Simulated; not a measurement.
The numbers below are computed, except where a source is named.
Ba, configuration [Xe] 6s2. Code: a radial shooting solver on a logarithmic mesh with Libxc functionals. Model: scalar-relativistic Kohn-Sham, exchange-only B88, spin-polarised, spherical densities, point nucleus.

Radial electron density D(r) = 4 pi r^2 rho(r):

```
   r/bohr * D(r) (the largest magnitude, 93.5, reaches the edge; | marks zero)
 0.002288 |     *
   0.0031 |        *
 0.004236 |             *
 0.005787 |                   *
 0.007905 |                            *
   0.0108 |                                    *
  0.01475 |                                         *
  0.02016 |                                          *
  0.02732 |                                      *
  0.03732 |                                     *
  0.05099 |                                            *
  0.06965 |                                                      *
  0.09516 |                                                    *
     0.13 |                                         *
   0.1776 |                                           *
   0.2407 |                                              *
   0.3288 |                             *
   0.4492 |                *
   0.6137 |                  *
   0.8384 |             *
    1.145 |     *
    1.565 |   *
    2.121 | *
    2.897 |*
    3.958 *
    5.407 *
    7.387 *
    10.09 *
    13.79 *
```

D(r) has 4 maxima, at r = 0.0179, 0.0792, 0.224, 0.629 bohr, and minima at 0.0345, 0.148, 0.460 bohr, inside which lie 1.96, 11.17, 28.92 electrons.

Run time: the calculation behind this took 0.16 s (wall time) on one thread (processor not recorded).
